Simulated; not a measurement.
Two isomers of CH3FOZn: A = `O[CH2][Zn][F]`, B = `C[O][Zn][F]`.

Computed with an electronic-structure code on PBE0-D4/def2-TZVP structures; ΔE is electronic, products minus reactants. CCSD(T)/CBS is the MP2 limit (def2-TZVPP, def2-QZVPP) plus CCSD(T) − MP2 in def2-TZVPP, frozen cores. Functionals use def2-TZVPP. B3LYP here is the variant with VWN-RPA as its local correlation; programs differ in this. Scalar relativity is left out up to krypton. One conformer a species, not always the lowest.

Q: Which isomer does CCSD(T)/CBS put lower? Give the gap. (Best estimate.)

A: Computed: B, by 12.6 kcal/mol.

Q: Give E(B) − E(A) in kcal/mol with MP2/def2-TZVPP, LDA (SPW92), B3LYP, r2SCAN-D4, CCSD/def2-TZVPP, ωB97M-V, PBE-D4. (An estimate is asked.)

A: The calculation gave: MP2/def2-TZVPP -12.6, LDA (SPW92) -7.0, B3LYP -10.7, r2SCAN-D4 -10.6, CCSD/def2-TZVPP -13.2, ωB97M-V -10.4, PBE-D4 -8.0. None reverses the order clearly.

Largest T1 diagnostic: 0.017.

Leaving LDA and LC-ωPBE aside and taking each functional with its dispersion term where it has one, the values, not all of them listed here, spread over 4.8 kcal/mol, from BHLYP-D4 to PBE-D4. LDA lies +1.0 kcal/mol from PBE without D4. At CCSD(T), def2-SVP lies −3.1 kcal/mol from the extrapolated value and def2-TZVPP +0.0 kcal/mol.

Wall times of runs on species here (7 atoms): PBE-D4/def2-TZVPP single point (2 runs), 1.4 to 8 s each; LC-wPBE/def2-TZVPP single point (2 runs), 1.5 to 35 s each; r2SCAN-D4/def2-TZVPP single point (2 runs), 2.6 to 43 s each; PBE0-D4/def2-TZVP relaxation (2 runs), 11 s to 6.3 min each. They ran on 2 to 4 threads of Arm Neoverse V2 (where recorded). Some hosts were shared, and the program was a development build.
